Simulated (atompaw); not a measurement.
Building the PAW (atompaw) potential for At (PBE, scalar-relativistic).

astatine (At), PAW, made with atompaw 4.2.0.5 (PBE, scalar-relativistic). Core [Xe] 4f14, reference 5d10 6s2 6p4.5 (charge +0.5). Waves: 6s (bound): rc 2.00 bohr; 6s channel at 2.1 Ry: rc 2.00 bohr; 6p (bound): rc 2.70 bohr; 6p channel at -0.4 Ry: rc 2.70 bohr; 5d (bound): rc 2.70 bohr; 5d channel at -0.9 Ry: rc 1.30 bohr. Local part: bessel scheme, radius 1.85 bohr. Core correction: smooth core density matched at 1.70 bohr. Augmentation charge: besselshape compensation charge, radius 2.65 bohr; PAW radius 2.70 bohr; waves and projectors: custom polynom2 7 10 vanderbiltortho.

* Cutoffs needed: 30 Ry and 60 Ry (the cutoffs (Ry, on a coarse ladder) from which the occupation-weighted sum of valence levels, in a spherical-Bessel basis at the reference potential, stays within 10 and 1 mRy of its value at 400 Ry)
* Ghost test: no extra level below or beside the all-electron valence levels (s, p, d, f tested) (spherical-Bessel basis up to 400 Ry, 20 bohr box)
* Lowest eigenvalue of the overlap operator: 0.14 (s channel)
* Overlap eigenvalues printed by atompaw (projector basis): 0.131, 0.463, 3.36, 7.65, 2.92e+03, 3.22e+04
* Share of each valence orbital outside the PAW sphere: 6s 12 %, 6p 38 %, 5d 0 %

The atompaw run behind this took 8.6 s of wall time on one thread (processor not recorded).
